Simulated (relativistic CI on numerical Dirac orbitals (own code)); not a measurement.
**Calculated levels, Ts⁶⁰⁺**

Calculated at this level of theory: Dirac-Coulomb-Breit CI, orbitals from a KLI potential per configuration, model QED (radiative potential, 1s self-energy scaled to tabulated hydrogen-like ionisation energies up to Z = 110 and extrapolated), unscaled Slater integrals (own radial code, finite nucleus).

CI space (outside the closed core [Ar] 3d10): 4s²4p⁶4d¹⁰4f¹¹, 4s²4p⁶4d⁹4f¹², 4s²4p⁶4d⁸4f¹³, 4s²4p⁶4d¹⁰4f¹⁰5s, 4s²4p⁶4d¹⁰4f⁹5s², 4s²4p⁵4d¹⁰4f¹², 4s²4p⁶4d¹⁰4f¹⁰5p, 4s²4p⁶4d¹⁰4f⁹5s5p, 4s²4p⁶4d⁹4f¹¹5s, 4s²4p⁶4d⁹4f¹⁰5s², 4s²4p⁶4d⁸4f¹²5s, 4s²4p⁴4d¹⁰4f¹³, 4s²4p⁶4d¹⁰4f⁹5p², 4s4p⁶4d¹⁰4f¹², 4s²4p⁵4d⁹4f¹³, 4s²4p⁶4d¹⁰4f¹⁰6s, 4p⁶4d¹⁰4f¹³, 4s4p⁶4d⁹4f¹³, 4s4p⁵4d¹⁰4f¹³, 4s4p⁶4d¹⁰4f¹¹5s, 4p⁶4d¹⁰4f¹²5s, 4p⁶4d¹⁰4f¹²5p, 4p⁶4d¹⁰4f¹¹5s². Levels of other configurations are missing.

The lowest level is 4s²4p⁶4d¹⁰4f¹¹ ⁴I°15/2, with 72 % of that term; Hund's rules for 4s²4p⁶4d¹⁰4f¹¹ give ⁴I° with J = 15/2, in agreement.

```
No.   Configuration  Term     J  E (cm⁻¹)    %  Next component (%)  Lifetime (s)
  1  4s²4p⁶4d¹⁰4f¹¹   ⁴I°  15/2         0   72              26 ²K°              
  2  4s²4p⁶4d¹⁰4f¹¹   ²G°   9/2     51195   47              33 ⁴F°              
  3  4s²4p⁶4d¹⁰4f¹¹   ²H°  11/2     74931   50              39 ⁴G°      7.78e-01
  4  4s²4p⁶4d¹⁰4f¹¹   ²P°   3/2     85852   39              38 ²D°              
  5  4s²4p⁶4d¹⁰4f¹¹   ²D°   5/2    155114   59              17 ⁴D°      2.08e-02
  6  4s²4p⁶4d¹⁰4f¹¹   ²F°   7/2    194081   51              19 ⁴D°      6.51e-02
  7  4s²4p⁶4d¹⁰4f¹¹   ⁴I°  13/2    385065   91               9 ²K°      5.66e-07
  8  4s²4p⁶4d¹⁰4f¹¹   ²H°   9/2    435010   40              37 ⁴F°      8.41e-07
  9  4s²4p⁶4d¹⁰4f¹¹   ²H°  11/2    447794   40              36 ⁴G°      1.83e-06
 10  4s²4p⁶4d¹⁰4f¹¹   ⁴F°   7/2    453263   61              33 ²G°      7.61e-07
 11  4s²4p⁶4d¹⁰4f¹¹   ²K°  15/2    457641   49              26 ⁴I°      1.38e-06
 12  4s²4p⁶4d¹⁰4f¹¹   ⁴S°   3/2    462812   48              25 ²D°      8.86e-07
 13  4s²4p⁶4d¹⁰4f¹¹   ⁴G°   9/2    487231   69              15 ⁴F°      7.60e-07
 14  4s²4p⁶4d¹⁰4f¹¹   ²D°   5/2    493326   55              30 ⁴F°      1.81e-06
 15  4s²4p⁶4d¹⁰4f¹¹   ²P°   1/2    510568   76              24 ⁴D°      1.44e-06
 16  4s²4p⁶4d¹⁰4f¹¹   ²I°  13/2    516182   72              28 ²K°      8.44e-06
 17  4s²4p⁶4d¹⁰4f¹¹   ²I°  11/2    523964   46              39 ²H°      2.12e-06
 18  4s²4p⁶4d¹⁰4f¹¹   ²L°  17/2    532094  100                          2.33e-05
 19  4s²4p⁶4d¹⁰4f¹¹   ⁴D°   3/2    539129   43              40 ²D°      8.11e-07
 20  4s²4p⁶4d¹⁰4f¹¹   ²F°   5/2    547114   37              30 ⁴G°      8.28e-07
 21  4s²4p⁶4d¹⁰4f¹¹   ⁴D°   7/2    547620   65              13 ⁴G°      1.28e-06
 22  4s²4p⁶4d¹⁰4f¹¹   ²H°   9/2    595938   55              39 ²G°      5.39e-06
 23  4s²4p⁶4d¹⁰4f¹¹   ²G°   7/2    649663   76              19 ²F°      3.34e-06
 24  4s²4p⁶4d¹⁰4f¹¹   ²F°   5/2    758084   91               4 ²D°      2.18e-06
 25  4s²4p⁶4d¹⁰4f¹¹   ⁴I°  11/2    796993   72              23 ²H°      3.44e-07
 26  4s²4p⁶4d¹⁰4f¹¹   ⁴I°   9/2    832011   41              33 ²G°      4.86e-07
 27  4s²4p⁶4d¹⁰4f¹¹   ⁴F°   5/2    873002   51              33 ²D°      4.46e-07
 28  4s²4p⁶4d¹⁰4f¹¹   ⁴F°   3/2    876192   33              31 ²P°      4.56e-07
 29  4s²4p⁶4d¹⁰4f¹¹   ²G°   7/2    877078   51              33 ⁴G°      6.49e-07
 30  4s²4p⁶4d¹⁰4f¹¹   ²K°  13/2    879024   64              27 ²I°      7.65e-07
```

Energies count from the lowest computed level; ° marks odd parity; lifetimes are radiative, by E1, M1, E2, M2 decay to levels of this space only; some are left blank where a channel outside the calculation adds to the decay or the decay crosses a small, uncertain gap.

The mean weight of the leading LS term, summed over parents, in these 30 levels is 58 %, and that of the leading jj configuration (from the same eigenvectors) 99 %, so jj coupling describes them better and the LS labels are nominal.

At this charge energies of transitions that change n are usually good to better than 1 %, and those within a shell (Δn = 0) to a few per cent.

LS names give the leading component of a level, which can be under half, so a name can repeat, a term be missing and a line seem to break the LS rules.

The calculation behind this took 11 s of wall time on one thread (processor not recorded).
